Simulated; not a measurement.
Ge3+, 29 electrons, occupied as [Ar] 3d10 4s1 (the NIST ground configuration). Method: scalar-relativistic Kohn-Sham, PBEsol, spin-polarised, spherical densities, point nucleus; open shells are filled with parallel spins first; computed with a radial shooting solver on a logarithmic mesh with Libxc functionals.

X-ray form factor f0, the Fourier transform of the density (f0(0) = 29):

sin(theta)/lambda (1/angstrom)  f0 (electrons)
0.05                                    28.733
0.1                                     27.972
0.15                                    26.820
0.2                                     25.408
0.25                                    23.853
0.3                                     22.244
0.4                                     19.087
0.5                                     16.214
0.6                                     13.751
0.8                                     10.158
1                                        8.047
1.25                                     6.622
1.5                                      5.767
2                                        4.428

Cost: the run behind this needed 0.17 s on one thread (processor not recorded).
